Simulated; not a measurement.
Al+, configuration [He] 2p6 3s2 3d2 (not the ground configuration).

Calculated with a radial shooting solver on a logarithmic mesh with Libxc functionals: Dirac Kohn-Sham, revPBE, spin-unpolarised, spherical densities, finite nucleus; open shells are shared between the two j in proportion to 2j + 1; Fermi nuclear charge, rms radius 3.061 fm.

Energy parts (eV):
| part | energy |
|---|---|
| total | -6336.875 |
| kinetic | 6350.822 |
| electron-nucleus | -14781.153 |
| Hartree | 2544.992 |
| exchange-correlation | -451.536 |

Orbitals (lengths in bohr, moments of r in powers of bohr; r(max) is where P^2 peaks; r(90%) holds 90 % of the orbital's charge):
| orbital | occ. | eigenvalue (eV) | r(max) | <1/r> | <r^2> | r(90%) | small-component weight |
|---|---|---|---|---|---|---|---|
| 1s1/2 | 2 | -1576.030 | 0.07824 | 12.65 | 0.01939 | 0.214 | 2.12e-03 |
| 2s1/2 | 0 | -155.1312 | 0.4832 | 2.469 | 0.4178 | 0.927 | 3.20e-04 |
| 2p1/2 | 2 | -118.2312 | 0.4095 | 2.371 | 0.3778 | 0.914 | 3.00e-04 |
| 2p3/2 | 4 | -117.7160 | 0.4109 | 2.361 | 0.3801 | 0.917 | 2.99e-04 |
| 3s1/2 | 2 | -23.7748 | 1.678 | 0.7130 | 4.279 | 2.88 | 5.67e-05 |
| 3p1/2 | 0 | -16.1414 | 1.830 | 0.6254 | 5.443 | 3.29 | 4.60e-05 |
| 3p3/2 | 0 | -16.0918 | 1.834 | 0.6238 | 5.465 | 3.30 | 4.59e-05 |
| 3d3/2 | 0.8 | -6.4078 | 2.210 | 0.4337 | 10.45 | 4.77 | 2.34e-05 |
| 3d5/2 | 1.2 | -6.4055 | 2.210 | 0.4335 | 10.46 | 4.77 | 2.33e-05 |

The highest occupied level is 3d5/2 at -6.405 eV. The configuration is held as typed, so some empty levels lie below it. The electron density at the nucleus is 1419 e/bohr^3. Summed over all electrons, <r^2> = 31.79 bohr^2, which gives a Langevin (diamagnetic) susceptibility term of -25.2 x 10^-6 cm^3/mol. The density falls to 0.001 e/bohr^3 at r = 4.43 bohr.

Cost: the calculation behind this took 0.06 s of wall time on one thread (processor not recorded).
